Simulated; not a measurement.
One composition, many first guesses: C2H5FSi2, drawn as FC1=C([SiH3])[SiH2]1. Multiplicity 1 throughout.

Start A:

```xyz
10

F      1.4730    -0.1655    -2.3356
C      0.6892    -0.4296    -1.2319
C      0.0795     0.0110    -0.1362
Si    -0.2494     1.5133     0.9193
Si    -0.2042    -1.7955    -0.3649
H     -0.5485     1.1168     2.2922
H      0.9754     2.3618     0.9758
H     -1.3258     2.2978     0.3316
H      0.5363    -2.6451     0.5567
H     -1.4257    -2.2651    -1.0069
```
Charge 0, spin multiplicity 1.

Calculation: B3LYP (VWN5)/def2-TZVP, restricted as run.

```csv
,start,first stationary point,final structure,point group; torsions Si5-C3-Si4-H6 (°),ΔE (kcal/mol)
A,unrefined distance-geometry conformer 5,minimum,same bonds,Cs; 59,0.0
B,torsions set: Si5-C3-Si4-H6 = 60 deg,minimum,same bonds,Cs; 59,0.0
C,torsions set: Si5-C3-Si4-H6 = 180 deg,minimum,same bonds,Cs; 180,0.0
D,torsions set: Si5-C3-Si4-H6 = -60 deg,minimum,same bonds,Cs; -59,0.0
E,force-field geometry of the drawing,"first-order saddle (Cs; mode on H; against the end: another conformation, C–C–Si–H torsions 60/103/105° against 0/103/105/121°)",same bonds,Cs; 59,0.0
F,unrefined distance-geometry conformer 3,minimum,same bonds,Cs; 180,0.0
G,unrefined distance-geometry conformer 4,minimum,same bonds,Cs; -179,0.0
```

A symmetric start tends to keep its symmetry and may stop on a saddle point; such points were followed down their imaginary modes. ΔE is the electronic energy of the final structure above the lowest one found. Bonds are judged by distance (1.2 times the sum of covalent radii, 1.32 for bridging hydrogen, 1.5 where pieces are held stiffly; atoms across a flat four-ring of two O, N, S or halogen bridges, and doubly bridged s-block atoms, are not joined). An optimiser finds the nearest stationary point, so a lower structure may exist. Ring puckers were sampled by these starts alone.
